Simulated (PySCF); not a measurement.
# Structure revision by computed shifts

A compound C4H9NO2Si2 gives the data below (simulated from a calculation) and was assigned the structure `C=C[C@@H](O[SiH3])O[SiH2]C#N`.

¹³C{¹H} NMR (computed): δ 171.1 (C), 148.8 (CH), 136.5 (C), 64.3 (CH2).

¹H NMR (400 MHz, computed): δ 8.11 (s, 1H), 5.14 (s, 2H), 5.04 (s, 3H), 4.61 (s, 3H).

Method: GFN2-xTB structure, NMR shieldings at PBE0/pcSseg-1/GIAO, in PySCF 2.14.0 with density-fitted response routines (fast rotation and ring inversion assumed for equivalent nuclei, relativity neglected, one computed conformer, no solvent model).

Chemical shifts δ = σref − σ; TMS for ¹H and ¹³C, all at this level.

Problem. Compare with the shifts computed for the proposed structure, pairing carbons in order of shift.

Solution. Atom-mapped SMILES (the numbers label the heavy atoms): `[CH2:1]=[CH:2][C@@H:3]([O:4][SiH3:5])[O:6][SiH2:7][C:8]#[N:9]`; H(Xn) means a hydrogen on atom n.

```json
{"atom": "C2", "computed for proposal": "146.3", "given list": "171.1", "difference": "-24.8"}
{"atom": "C8", "computed for proposal": "127.1", "given list": "148.8", "difference": "-21.7"}
{"atom": "C1", "computed for proposal": "124.6", "given list": "136.5", "difference": "-11.9"}
{"atom": "C3", "computed for proposal": "100.8", "given list": "64.3", "difference": "+36.5"}
```

The rms difference is 25.3 ppm and the largest +36.5 ppm at C3 (sp3 carbon bearing two oxygens). The carbon types in order of shift don't match either: CH, C, CH2, CH for the proposal against C, CH, C, CH2 in the data. The proposal doesn't fit.

Problem. Which isomer fits?

Solution. SMILES [SiH3]OCc1cnoc1[SiH3].

Carbon types of the structure: 2 × C, 1 × CH, 1 × CH2, leaving 6 H on heteroatoms. δC 171.1: substituted aromatic carbon next to the ring oxygen. δC 148.8: aromatic CH next to a ring nitrogen; the adjacent pyridine-type nitrogen withdraws density from it. δC 136.5: substituted aromatic carbon. δC 64.3: sp3 CH2 bonded to O, on an aromatic ring; pulled downfield by the heteroatom.

The shifts were computed for this structure.

Shifts are as computed. Against solution values, carbons near 30 ppm lie about +3 ppm off and those near 130 ppm about +5 ppm. Of 1211 compounds with measured shifts, 218 miss one by over three times the rms of a fit or turn the order of signals round; such compounds aren't used in these exercises. No couplings were computed; multiplicities are counted from neighbouring protons, with m where these are inequivalent, close in shift, in a saturated or five-membered ring or joined by F or P, and br s for small geminal =CH2 splittings.

Cost: of two timed runs behind this (PBE0/pcSseg-1 NMR shielding; inputs of 18 atoms), the shorter took 68 s of wall time and the longer 75 s, on one thread of Arm Neoverse N1 or Arm Neoverse V1. The hosts were shared with other jobs, which can slow a run.
